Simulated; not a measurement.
Values are calculated unless marked as measured or tabulated.
S2+, configuration [He] 2s2 2p5 3s2 3p2 4p1 (not the ground configuration). Code: a radial shooting solver on a logarithmic mesh with Libxc functionals. Model: non-relativistic Kohn-Sham, LDA (Slater exchange, Perdew-Wang correlation), spin-unpolarised, spherical densities, point nucleus.

Unscreened Slater integrals over Kohn-Sham orbitals (cm^-1). Empty in this configuration: 3d.

integral    value
F0(4p,4p)   48562
F2(4p,4p)   25922
F0(4p,3p)   61869
F2(4p,3p)   15940
G0(4p,3p)  4300.5
G2(4p,3p)  5211.2
F0(4p,3s)   62457
G1(4p,3s)  5445.9
F0(4p,2p)   69165
F2(4p,2p)  5880.8
G0(4p,2p)  2251.5
G2(4p,2p)  2387.3
F0(4p,3d)   60320
F2(4p,3d)   18237
G1(4p,3d)  7415.4
G3(4p,3d)  6784.5
F0(3p,3p)  126220
F2(3p,3p)   64070
F0(3p,3s)  130660
G1(3p,3s)   87304
F0(3p,2p)  170910
F2(3p,2p)   32721
G0(3p,2p)   13305
G2(3p,2p)   13548
F0(3p,3d)  115520
F2(3p,3d)   56446
G1(3p,3d)   70576
G3(3p,3d)   43054
F0(3s,3s)  135670
F0(3s,2p)  179780
G1(3s,2p)   14786
F0(3s,3d)  119180
G2(3s,3d)   54081
F0(2p,2p)  470260
F2(2p,2p)  218900
F0(2p,3d)  145440
F2(2p,3d)   23971
G1(2p,3d)   15800
G3(2p,3d)  8909.9
F0(3d,3d)  107250
F2(3d,3d)   52016
F4(3d,3d)   32888

Derived for the open shells (J is the average intra-shell exchange parameter used in DFT+U). 2p: J = F2/5 = 43780 cm^-1. 3p: J = F2/5 = 12810 cm^-1; in LS coupling 1D lies 6 F2/25 = 15380 cm^-1 above 3P. 4p: J = F2/5 = 5184 cm^-1.

The calculation behind this took 0.11 s (wall time) on one thread (processor not recorded).
